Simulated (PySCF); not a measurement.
Species: C5H8O2.
SMILES: `C=CC(=O)OCC`

Torsions of this conformer, `[CH2:1]=[CH:2][C:3](=[O:4])[O:5][CH2:6][CH3:7]`: C1–C2–C3–O4 -1°, C2–C3–O5–C6 180°, C3–O5–C6–C7 178°.

The closed-shell ground state was solved at several levels (PySCF, density fitting, gas phase, non-relativistic). One conformer (not necessarily the lowest) at the PBE0-D3(BJ)/def2-TZVP geometry, without solvent, vibrations or thermal averaging.

```csv
level,basis functions,total energy (Eh),HOMO (eV),LUMO (eV),gap (eV),dipole (D)
KT3/pcSseg-2,364,-351.0832,-6.51,-2.26,4.25,1.73
B97-2/pcSseg-2,364,-345.7959,-7.73,-1.40,6.33,1.76
wB97X-D/pcSseg-2,364,-345.8066,-9.97,0.47,10.44,1.77
```

What might PBE0/pcSseg-2 (364 basis functions) give for the same quantities?

Total energy -345.5226 Eh, HOMO -8.04 eV, LUMO -1.35 eV, gap 6.69 eV, dipole 1.76 D.

Over all these levels, which gives the widest orbital gap and which the narrowest?

wB97X-D/pcSseg-2 (range-separated hybrid) has the widest, 10.44 eV, and KT3/pcSseg-2 (GGA) the narrowest, 4.25 eV. From the narrowest to the widest the HOMO moves by -3.46 eV and the LUMO by +2.73 eV.

In the pcSseg-2 basis, how does the gap go with the fixed share of exact exchange?

KT3 (0 %) 4.25 eV; B97-2 (21 %) 6.33 eV; PBE0 (25 %) 6.69 eV. Each rise in the share widens the gap here.

How far do the dipole and the HOMO energy spread over the levels?

The dipole runs from 1.73 to 1.77 D (mean 1.75 D) and the HOMO from -9.97 to -6.51 eV.

The pairwise dispersion term of wB97X-D wasn't added to the energies; at a given geometry it leaves orbitals and properties as they are.

Wall times with 15 atoms in the input: B97-2/pcSseg-2 NMR shielding, 57 s; PBE0/pcSseg-2 NMR shielding, 60 s; wB97X-D/pcSseg-2 NMR shielding, 77 s; KT3/pcSseg-2 NMR shielding, 85 s. They ran on one thread of Arm Neoverse V1. This isn't a like-for-like benchmark. The hosts were shared with other jobs.
